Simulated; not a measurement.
Species: the plutonium ion Pu13+. Configuration: [Hg] 6p1.

Calculated with a radial shooting solver on a logarithmic mesh with Libxc functionals: Dirac Kohn-Sham, LB94 model potential, spin-unpolarised, spherical densities, finite nucleus; open shells fill j = l - 1/2 first; Fermi nuclear charge, rms radius 5.8948 fm.

Energy parts (hartree):
kinetic: 36760.9879
electron-nucleus: -76256.8085
Hartree: 10359.6575
(The LB94 potential has no energy functional, so no total or exchange-correlation energy is given.)

Orbitals (lengths in bohr, moments of r in powers of bohr):
| orbital | occ. | eigenvalue (hartree) | <1/r> | small-component weight |
|---|---|---|---|---|
| 1s1/2 | 2 | -4500.682 | 127.4 | 1.34e-01 |
| 2s1/2 | 2 | -855.2603 | 32.39 | 3.17e-02 |
| 2p1/2 | 2 | -827.2436 | 32.44 | 3.20e-02 |
| 2p3/2 | 4 | -669.5398 | 23.40 | 2.68e-02 |
| 3s1/2 | 2 | -224.1087 | 11.75 | 1.09e-02 |
| 3p1/2 | 2 | -210.9780 | 11.69 | 1.09e-02 |
| 3p3/2 | 4 | -174.4650 | 9.302 | 9.39e-03 |
| 3d3/2 | 4 | -153.2455 | 9.209 | 9.29e-03 |
| 3d5/2 | 6 | -145.9182 | 8.738 | 8.91e-03 |
| 4s1/2 | 2 | -64.13779 | 5.034 | 3.98e-03 |
| 4p1/2 | 2 | -58.12798 | 4.938 | 3.90e-03 |
| 4p3/2 | 4 | -48.54234 | 4.113 | 3.30e-03 |
| 4d3/2 | 4 | -38.83950 | 3.944 | 3.11e-03 |
| 4d5/2 | 6 | -37.08223 | 3.778 | 2.96e-03 |
| 4f5/2 | 6 | -24.34615 | 3.532 | 2.64e-03 |
| 4f7/2 | 8 | -23.87466 | 3.470 | 2.58e-03 |
| 5s1/2 | 2 | -20.78502 | 2.289 | 1.36e-03 |
| 5p1/2 | 2 | -18.37534 | 2.186 | 1.27e-03 |
| 5p3/2 | 4 | -15.93000 | 1.875 | 1.06e-03 |
| 5d3/2 | 4 | -12.31286 | 1.682 | 8.82e-04 |
| 5d5/2 | 6 | -11.92972 | 1.622 | 8.39e-04 |
| 6s1/2 | 2 | -9.16464 | 1.120 | 4.71e-04 |
| 6p1/2 | 1 | -8.26308 | 1.056 | 4.31e-04 |
| 6p3/2 | 0 | -7.55746 | 0.9480 | 3.79e-04 |

The highest occupied level is 6p1/2 at -224.85 eV. Summed over all electrons, <r^2> = 21.45 bohr^2, which gives a Langevin (diamagnetic) susceptibility term of -17 x 10^-6 cm^3/mol. The electron density at the nucleus is 7.255e+06 e/bohr^3. For comparison, the ionisation energy in NIST's Atomic Spectra Database is 219 eV (theoretical). In exact Kohn-Sham theory the highest level is minus the ionisation energy; the functional's error, spin-orbit coupling or QED terms that a run lacks, the filling of open shells and the uncertainty of a tabulated value can all part the two. The density falls to 0.001 e/bohr^3 at r = 2.39 bohr.

Beside tabulated values, note that spin-unpolarised runs miss the spin-polarisation part of the exchange energy of open shells.

Cost: the run behind this took 0.18 s of wall time on one thread (processor not recorded).
